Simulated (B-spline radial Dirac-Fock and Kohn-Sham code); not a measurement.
# Scattering functions of Hs³⁴⁺

System: hassium as Hs³⁴⁺, configuration [Xe] 4f14 5d6 (predicted ground configuration).

The run's input, task.json:

```json
{"items": [{
  "Z": 108,
  "q": 34,
  "cfg": [[1, 0, 2], [2, 0, 2], [2, 1, 6], [3, 0, 2], [3, 1, 6], [3, 2, 10], [4, 0, 2], [4, 1, 6], [4, 2, 10], [4, 3, 14], [5, 0, 2], [5, 1, 6], [5, 2, 6]],
  "A": 269,
  "rrms": 5.9666,
  "do": ["scatter"],
  "s": [0.0, 0.07, 0.09, 0.11, 0.14, 0.17, 0.2, 0.25, 0.31, 0.38, 0.46, 0.56, 0.69, 0.84, 1.03, 1.27, 1.55, 1.9, 2.33, 2.85, 3.49, 4.27, 5.23],
  "pz": [0, 0.1, 0.14, 0.21, 0.3, 0.43, 0.61, 0.88, 1.3, 1.8, 2.6, 3.8, 5.4, 7.8, 11.0, 16.0, 23.0, 33.0, 48.0, 69.0, 99.0],
  "hv_scatter": [1000, 2000, 5000, 8047.8, 17479.3, 20000, 200000, 500000]
}]}
```

Command: `python xray_run.py task.json out`

Model: relativistic Hartree-Fock (Dirac-Fock) wave functions, averaged over the configuration. Program: an atomic code on a B-spline grid. f₀ is the Fourier transform of the spherical electron density, S the Waller-Hartree incoherent function, and s = sin θ/λ.

| s (Å⁻¹) | f₀ | S |
| --- | --- | --- |
| 0 | 74.000 | 0.000 |
| 0.07 | 73.735 | 0.217 |
| 0.09 | 73.562 | 0.357 |
| 0.11 | 73.348 | 0.530 |
| 0.14 | 72.949 | 0.850 |
| 0.17 | 72.461 | 1.238 |
| 0.2 | 71.886 | 1.689 |
| 0.25 | 70.747 | 2.565 |
| 0.31 | 69.111 | 3.784 |
| 0.38 | 66.887 | 5.375 |
| 0.46 | 64.024 | 7.324 |
| 0.56 | 60.138 | 9.829 |
| 0.69 | 54.907 | 13.045 |
| 0.84 | 49.082 | 16.600 |
| 1.03 | 42.554 | 20.845 |
| 1.27 | 35.930 | 25.714 |
| 1.55 | 30.055 | 30.505 |
| 1.9 | 24.468 | 35.332 |
| 2.33 | 19.419 | 40.297 |
| 2.85 | 15.566 | 45.533 |
| 3.49 | 12.967 | 50.959 |
| 4.27 | 10.773 | 55.860 |
| 5.23 | 8.369 | 59.871 |

f₀ starts at the number of electrons, 74, and has fallen to half at s ≈ 1.23 Å⁻¹. The sum of ⟨r²⟩ over the electrons is 7.374 bohr².

Values without a named source are computed, but for edge energies of neutral atoms, which are taken from tables.
